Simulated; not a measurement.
Results of a calculation; reference values are marked as such.
Problem. Successive ionisation energies (eV) of one element, from differences of total energies of ions in their ground configurations, starting at charge 0: 8.219, 17.762, 26.099, 34.838, 59.359, 71.845, 110.24. Code: a radial shooting solver on a logarithmic mesh with Libxc functionals. Model: scalar-relativistic Kohn-Sham, PBE, spin-polarised, spherical densities, finite nucleus; open shells are filled with parallel spins first (spin-orbit coupling, left out, can overturn this in heavy ions); Fermi nuclear charge, rms radius 5.5628 fm. Which element is it?

Solution. Polonium (Z = 84). The first species listed is Po in [Hg] 6p4, the last Po6+ in [Xe] 4f14 5d10.

Timing: 8 timed runs behind this took 0.27 to 3.6 s of wall time each (median 0.29 s), on one thread (processor not recorded).
